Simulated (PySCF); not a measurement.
## Where the electron goes

C₇H₈F₂.
Geometry (GFN2-xTB, Å), atoms numbered from 1 in this order:
```
atom  x, y, z in Å
C1    -1.7950    2.0745   -0.5548
C2    -1.5637    1.0534    0.0238
C3    -1.2584   -0.1990    0.6925
C4    -0.1771   -0.9325   -0.0646
C5    -0.4604   -1.7565   -1.0595
C6     1.2388   -0.6525    0.3583
C7     1.6117    0.8202    0.2201
F8     2.9628    0.9611    0.1925
F9     1.1918    1.5418    1.2872
H10   -2.0117    2.9780   -1.0409
H11   -0.9351    0.0196    1.7129
H12   -2.1674   -0.8045    0.7327
H13    0.3075   -2.2629   -1.6191
H14   -1.4760   -1.9589   -1.3536
H15    1.9365   -1.2243   -0.2557
H16    1.3847   -0.9368    1.4050
H17    1.2042    1.2913   -0.6868
```

Level of theory: PySCF 2.14.0, density-fitted response routines, TDDFT CAM-B3LYP/def2-SVPD, vertical, gas phase, core orbitals frozen in the response.

Kohn–Sham orbitals with the atoms that hold most of them (Löwdin shares over 4%, at most four atoms; ? is withheld):

| orbital | ε (eV) | atoms |
| --- | --- | --- |
| LUMO+2 | 1.87 | C1 16%, C5 13%, H17 11%, C7 10% |
| LUMO+1 | 1.28 | C5 18%, C1 13%, C3 7%, H13 7% |
| LUMO | 0.73 | ? |
| HOMO | -8.98 | C5 25%, C4 22%, C1 17%, C2 17% |
| HOMO-1 | -9.36 | ? |
| HOMO-2 | -9.61 | C1 24%, C2 24%, C4 15%, C5 13% |
| HOMO-3 | -11.32 | F9 22%, F8 22%, C7 18%, C6 15% |

Question: Which atoms hold the HOMO-1, and with what shares?

Answer: C1 (bonded to C and H) 41%; C2 (bonded to 2 C) 39%; C3 (bonded to 2 C and 2 H) 8%; H10 (bonded to C) 4%. By element: carbon 87% or more, hydrogen 4% or more.

Question: Which atoms hold the LUMO, and with what shares?

Answer: C4 (bonded to 3 C) 26%; C5 (bonded to C and 2 H) 24%; H14 (bonded to C) 7%; C3 (bonded to 2 C and 2 H) 7%. By element: carbon 56% or more, hydrogen 7% or more.

Question: How does S1 compare with the orbital gap of 9.72 eV?

Answer: S1 is at 6.42 eV (f = 0.016), 3.30 eV below the gap, made of HOMO→LUMO (33%), HOMO-1→LUMO (15%), HOMO-2→LUMO (8%). Without the coupling terms of the response equations the lowest excitation would equal the gap.

Next come S2 at 6.70 eV (f 0.046), HOMO-1→LUMO (35%), HOMO→LUMO (17%), HOMO-1→LUMO+4 (10%); S3 at 6.90 eV (f 0.011), HOMO→LUMO+4 (14%), HOMO-1→LUMO+4 (13%), HOMO-2→LUMO+4 (12%); S4 at 7.17 eV (f 0.231), HOMO→LUMO (37%), HOMO-2→LUMO (33%); S5 at 7.39 eV (f 0.011), HOMO→LUMO+1 (76%).

Löwdin shares depend on the basis, the more so with diffuse functions.

One conformer stands for the species.

Run time: the TDDFT CAM-B3LYP/def2-SVPD run behind this (17 atoms in its input) needed 2.3 min (wall time) on one thread of Arm Neoverse N1, with a peak memory of 1.1 GiB. The host was shared, so the time is rough.
